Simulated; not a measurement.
C3H9ClFNOSn, SMILES `C[O][Sn]([F])([Cl])[N](C)C`, relaxed with RKS PBE0-D4/def2-TZVP in the Gaussian-basis code of the program from a PBE-D4/def2-SVP geometry. The force threshold is 0.005 eV/Å; the program also tests the step.

Charge 0, multiplicity 1. Sn: def2 effective core potential.

Start:

```xyz
17

C     0.581    0.546    2.801
O     1.142   -0.455    1.961
Sn   -0.003   -1.229    0.523
F     0.967   -2.846   -0.005
Cl   -2.118   -1.886    1.338
N    -0.300    0.161   -0.948
C     0.902    0.805   -1.459
C    -1.326   -0.106   -1.943
H    -0.328    0.198    3.344
H     0.316    1.479    2.251
H     1.348    0.806    3.561
H     1.637    0.953   -0.641
H     1.404    0.244   -2.285
H     0.639    1.813   -1.856
H    -1.695    0.860   -2.360
H    -2.192   -0.617   -1.478
H    -0.974   -0.725   -2.805
```

```tsv
step	energy (eV)	largest force (eV/Å)	largest move (Å)
1	-27858.0324	1.033	0.000
2	-27858.1913	0.240	0.085
3	-27858.2027	0.077	0.036
4	-27858.2033	0.021	0.013
5	-27858.2035	0.023	0.016
6	-27858.2036	0.010	0.009
7	-27858.2037	0.006	0.008
8	-27858.2037	0.005	0.004
9	-27858.2037	0.004	0.007
10	-27858.2037	0.003	0.007
```

End:

```xyz
17

C     0.563    0.543    2.789
O     1.085   -0.458    1.937
Sn   -0.016   -1.197    0.528
F     0.953   -2.757    0.006
Cl   -2.064   -1.902    1.313
N    -0.280    0.126   -0.933
C     0.899    0.785   -1.456
C    -1.310   -0.097   -1.924
H    -0.305    0.190    3.358
H     0.275    1.447    2.240
H     1.350    0.809    3.498
H     1.640    0.938   -0.668
H     1.378    0.227   -2.274
H     0.621    1.772   -1.845
H    -1.643    0.868   -2.324
H    -2.179   -0.584   -1.476
H    -0.968   -0.710   -2.770
```

It took 22 s on 3 threads of an AMD EPYC 7R13 on a shared host and a share of an NVIDIA H100 80 GB, with 1 GiB of host memory at the peak.
